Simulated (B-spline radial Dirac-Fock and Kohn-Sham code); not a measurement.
Levels of muonic ⁹⁸Mo

Nucleus: ⁹⁸Mo, uniformly charged sphere, rms radius 4.4091 fm (measured, Angeli and Marinova 2013).

Calculated with a radial finite-basis atomic code, using the Dirac equation of a negative muon with reduced mass in the field of a spherical finite nucleus, with the Uehling potential to all orders; nuclear polarisation, deformation, hyperfine structure, self-energy, higher-order vacuum polarisation, relativistic recoil and electron screening are left out.

| level | binding (keV) | point nucleus, no QED (keV) | vacuum polarisation (keV) | ⟨r⟩ (fm) |
| --- | --- | --- | --- | --- |
| 1s1/2 | 3949 | 5079 | 27.277 | 11.5 |
| 2s1/2 | 1118 | 1277 | 5.436 | 40.5 |
| 2p1/2 | 1274 | 1277 | 6.713 | 29.5 |
| 2p3/2 | 1249 | 1247 | 6.320 | 30.2 |
| 3s1/2 | 515.7 | 564.3 | 1.800 | 87.8 |
| 3p1/2 | 562.8 | 564.3 | 2.060 | 74.4 |
| 3p3/2 | 555.7 | 555.1 | 1.963 | 75.5 |
| 3d3/2 | 556.8 | 555.1 | 1.642 | 63.1 |
| 3d5/2 | 553.8 | 552.2 | 1.608 | 63.6 |
| 4d3/2 | 312.8 | 312.1 | 0.664 | 126.6 |
| 4d5/2 | 311.5 | 310.9 | 0.651 | 127.2 |
| 4f5/2 | 311.4 | 310.9 | 0.522 | 109.0 |
| 4f7/2 | 310.8 | 310.3 | 0.518 | 109.3 |

Task: By how much does the finite nuclear size lower the 1s binding energy?

Result: By 1157 keV, 22.78 % of the point-nucleus value (point value plus vacuum polarisation less the binding energy). The 1s orbit has ⟨r⟩ = 11.5 fm.
